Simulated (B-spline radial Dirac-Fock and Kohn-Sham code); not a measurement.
Energy-loss ionisation edge M4 (3d3/2) of Er

System: neutral erbium, [Xe] 4f12 6s2. Level of theory: the first Born approximation with generalised oscillator strengths from a Dirac-Hartree-Slater potential (longitudinal and transverse terms; continuum final states only, so no white lines or fine structure); a radial finite-basis atomic code. The edge is taken at 1453.0 eV (tabulated value).

Input file task.json (cfg lists n, l and occupation; rrms is the nuclear radius in fm):

```json
{"items": [{
  "Z": 68,
  "q": 0,
  "cfg": [[1, 0, 2], [2, 0, 2], [2, 1, 6], [3, 0, 2], [3, 1, 6], [3, 2, 10], [4, 0, 2], [4, 1, 6], [4, 2, 10], [4, 3, 12], [5, 0, 2], [5, 1, 6], [6, 0, 2]],
  "A": 166,
  "rrms": 5.2516,
  "do": "eels",
  "beams": [[60, 100], [80, 5], [80, 20], [80, 50], [100, 5], [120, 5], [120, 10], [120, 50], [120, 100], [200, 10], [200, 50], [200, 100], [300, 5], [300, 10]],
  "edges": {"M4": 1453.0}
}]}
```

Command: `python xray2_run.py task.json out`

Generalised oscillator strength df/dE of the whole subshell in 10⁻³ per eV, against momentum transfer:

```
q (1/a₀)  6 eV above  30 eV above  80 eV above  100 eV above
  0.0400        1.03         4.41         4.76          4.64
  0.0527        1.03         4.41         4.76          4.64
  0.0695        1.03         4.41         4.76          4.64
  0.0916        1.03         4.41         4.76          4.64
   0.121        1.03         4.41         4.76          4.64
   0.159        1.03         4.41         4.76          4.64
   0.210        1.03         4.41         4.76          4.64
   0.277        1.03         4.40         4.76          4.63
   0.365        1.03         4.40         4.75          4.63
   0.481        1.03         4.39         4.74          4.62
   0.634        1.02         4.37         4.72          4.60
   0.836        1.02         4.34         4.69          4.57
    1.10        1.02         4.29         4.64          4.52
    1.45        1.01         4.19         4.55          4.44
    1.91       0.993         4.04         4.40          4.30
    2.52       0.969         3.79         4.14          4.06
    3.33       0.929         3.40         3.75          3.69
    4.39       0.864         2.84         3.15          3.12
    5.78       0.759         2.11         2.37          2.36
    7.62       0.593         1.33         1.50          1.50
    10.0       0.372        0.665        0.748         0.757
    13.2       0.170        0.265        0.295         0.299
    17.5      0.0625       0.0950        0.105         0.107
    23.0      0.0232       0.0330       0.0364        0.0370
    30.3     0.00725      0.00887      0.00964       0.00980
    40.0     0.00153      0.00163      0.00173       0.00176
```

As q goes to zero the values tend to the optical oscillator strength. At 100 eV above the edge the largest value on this grid is at q = 0.0400 per a₀; a free electron at rest would take up the loss of 1553 eV at q = 10.7 per a₀, where the Bethe ridge forms once the loss is well above the edge energy.

Values without a named source are computed, but for edge energies of neutral atoms, which are taken from tables.
